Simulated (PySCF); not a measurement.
Values are calculated unless marked as measured or tabulated.
**GaBCl5O(-)**

GaBCl5O(-) is a molecule drawn as a unit of a network glass or zeolite (built as: B3 Ga, Cl ends, O bridges), charge -1, singlet. The structure, one conformer, was relaxed in the gas phase by PBE0-D3(BJ)/def2-SVP. No frequency run checks that it is a minimum.

SMILES: ClB(Cl)[O][Ga-]([Cl])([Cl])[Cl]

Coordinates in Å:
```
Cl1     0.982    2.667    0.859
Ga2     0.697    0.558    1.385
Cl3     0.091    0.341    3.479
Cl4     2.464   -0.663    0.954
O5     -0.734   -0.097    0.374
B6     -0.937   -0.252   -0.898
Cl7    -2.503   -0.902   -1.504
Cl8     0.256    0.136   -2.175
```

Shieldings: GIAO PBE0/aug-pcSseg-1.  Core levels by delta-SCF with SCAN, aug-pcX-2 on the ionised atom and aug-pcseg-1 elsewhere, spin-free X2C (2p3/2 is the spin-free 2p value less a third of a first-order spin-orbit splitting); from the vacuum level, for chosen atoms.

Problem. Give the NMR and core-level values of the distinct atoms.

Solution. 
```tsv
atoms	bonded to	σ (ppm)	δ (ppm)	core level (eV)
Cl1	1 Ga	943.3	-	2p3/2 201.44
Ga2	3 Cl + 1 O	1516.3	-	-
Cl3	1 Ga	948.2	-	-
Cl4	1 Ga	941.1	-	-
O5	1 B + 1 Ga	86.5	-	1s 534.25
B6	2 Cl + 1 O	72.9	-	1s 195.12
Cl7	1 B	791.0	-	2p3/2 202.74
Cl8	1 B	768.2	-	2p3/2 202.65
```

Values are those of this one static structure; atoms that internal rotation interchanges would show their mean in an NMR spectrum.

The core-hole state of B6 is spin-contaminated (⟨S²⟩ 0.80 against 0.75 for a pure doublet), so that value and differences from it are less sure.

Problem. By CAM-B3LYP/def2-SVPD (TDDFT singlets, Tamm-Dancoff triplets, ionisation by delta-SCF), where does absorption start, and what does vertical ionisation take?

Solution. The first singlet with intensity lies at 6.95 eV (f 0.052); what lies below it is dark. The lowest singlet lies at 6.77 eV (f 0.000), the strongest of the first 6 at 7.26 eV (f 0.122), the lowest triplet at 6.47 eV; vertical ionisation takes 7.14 eV.

Shieldings and excitations lack spin-orbit coupling, which matters at and next to atoms heavier than Zn. Excited states of gas-phase anions may lie above the detachment limit and hang on the basis.
